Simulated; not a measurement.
CH4FGaS can be A, `F[CH2][GaH][SH]`, or B, `[CH3][Ga]([F])[SH]`.

Gas-phase electronic energies from the program, PBE0-D4/def2-TZVP geometries. CCSD(T)/CBS is the MP2 limit (def2-TZVPP, def2-QZVPP) plus CCSD(T) − MP2 in def2-TZVPP, frozen cores. Functionals use def2-TZVPP. B3LYP here is the variant with VWN-RPA as its local correlation; programs differ in this. For Ga outer-core shells are correlated without core-valence functions, which leaves a few kJ/mol of doubt a bond. Scalar relativity is left out up to krypton. Each species was taken in one conformer, which may not be the lowest.

Which isomer does CCSD(T)/CBS put lower? Give the gap. (Estimate.)

Computed: B, by 212.3 kJ/mol.

Give E(B) − E(A) in kJ/mol with CCSD/def2-TZVPP, ωB97M-V, PBE0-D4, r2SCAN-D4, B3LYP, PBE-D4, B2PLYP. (An estimate is asked.)

The calculation gave: CCSD/def2-TZVPP -212.2, ωB97M-V -204.3, PBE0-D4 -202.1, r2SCAN-D4 -207.9, B3LYP -204.0, PBE-D4 -197.4, B2PLYP -212.2. None reverses the order clearly.

Largest T1 diagnostic: 0.013.

From PBE to PBE0 (25 % exact exchange), in def2-TZVPP and without D4, E(B) − E(A) moves by −4.5 kJ/mol.

Wall-clock times of runs on species here (8 atoms): PBE-D4/def2-TZVPP single point (2 runs), 0.8 to 1.9 s each; PBE0-D4/def2-TZVP vibrational analysis, 93 s. They ran on 4 threads of AMD EPYC 9B45 or Arm Neoverse V1 (where recorded). Some hosts were shared, and the program was a development build.
